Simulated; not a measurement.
Reaction (ligand exchange at the Si–C bond): `NC#C[SiH3]` + `C[O][AlH][SH]` → `C[O][AlH][S][SiH3]` + `C#CN`

Computed with an electronic-structure code on PBE0-D4/def2-TZVP structures; ΔE is electronic, products minus reactants. CCSD(T)/CBS adds triple-zeta CCSD(T) − MP2 to the extrapolated MP2 energy (def2 sets, frozen cores). This one scheme is used for every species. Functionals use def2-TZVPP. B3LYP here is the variant with VWN-RPA as its local correlation; programs differ in this. One conformer a species, not always the lowest.

```tsv
level	ΔE (kJ/mol)	difference from CCSD(T)/CBS
PBE-D4	-13.8	2.9
r2SCAN-D4	-11.8	4.9
PBE0-D4	-16.6	0.1
B3LYP-D4	-13.4	3.3
ωB97X-V	-15.6	1.1
B2PLYP	-8.8	7.9
r2SCAN	-10.6	6.1
HF/def2-TZVPP	-9.2	7.5
MP2/def2-TZVPP	-14.5	2.2
CCSD/def2-TZVPP	-12.2	4.5
CCSD(T)/def2-TZVPP	-12.5	4.2
HF/def2-QZVPP	-9.2	7.5
MP2/def2-QZVPP	-16.9	-0.2
SCS-MP2/def2-QZVPP	-14.0	2.7
MP2/CBS(def2)	-18.6	-1.9
CCSD/CBS(def2)	-16.3	0.4
CCSD(T)/CBS	-16.7	0
```

Largest T1 diagnostic among the species: 0.013.

From PBE to PBE0 (25 % exact exchange), in def2-TZVPP and without D4, ΔE moves by −3.3 kJ/mol. The D4 term adds −8.1 kJ/mol with B3LYP and −4.5 kJ/mol with PBE0; it sums over pairs of atoms, weighted by their polarisabilities, and B3LYP, whose exchange is more repulsive, gets the larger term. In def2-TZVPP, CCSD(T) changes the Hartree–Fock value by −3.4 kJ/mol (the triples alone add −0.3 kJ/mol) and MP2 changes it by −5.3 kJ/mol.

CCSD(T)/CBS has its own doubt, a few kJ/mol and more with outer-core shells, so smaller differences from it don't rank the levels.

Wall times of runs on species here (6 to 12 atoms): PBE-D4/def2-TZVPP single point (4 runs), 0.6 to 3.3 s each on 2 to 4 threads; r2SCAN-D4/def2-TZVPP single point (4 runs), 0.95 to 6.5 s each on 2 to 4 threads; MP2/def2-QZVPP single point (3 runs), 7.5 to 30 s each on 2 to 4 threads; CCSD(T)/def2-QZVPP single point, 2.9 min on 2 threads. The processor was Arm Neoverse V1 (where recorded). Some hosts were shared with other jobs. The program was a development build.
